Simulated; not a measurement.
The gradient vanishes at this geometry of H4Si3.

```xyz
7

Si    -1.1374    -0.1058     0.0233
Si    -0.0166     2.0136    -0.3452
Si     1.1390    -0.0892     0.0103
H     -1.8611    -0.2582     1.3120
H     -1.8715    -0.6782    -1.1348
H      1.8796    -0.2311     1.2906
H      1.8680    -0.6510    -1.1562
```
Charge 0, spin multiplicity 1.

Question: A frequency calculation with PBE0/def2-TZVP, restricted as run follows. What does it show?

Answer: Saddle of order 2, 172i, 144i cm⁻¹. Harmonic wavenumbers (cm⁻¹): 172i, 144i, 319, 367, 384, 420, 495, 592, 640, 862, 866, 2208 (the lowest ones). The lowest imaginary mode moves mainly H4, H7, H5, H6. Stepping along it and relaxing lowers the energy by 0.47 kcal/mol: the bonds are kept (that point against this one: sorted bond angles differing by up to 18°; H–Si–Si–Si torsions 89/108/121° against 106/111°), and the point group is then C2 (minimum). Another start of this set ends 6.30 kcal/mol lower than the final point ([SiH]1=[SiH][SiH2]1; C2v).
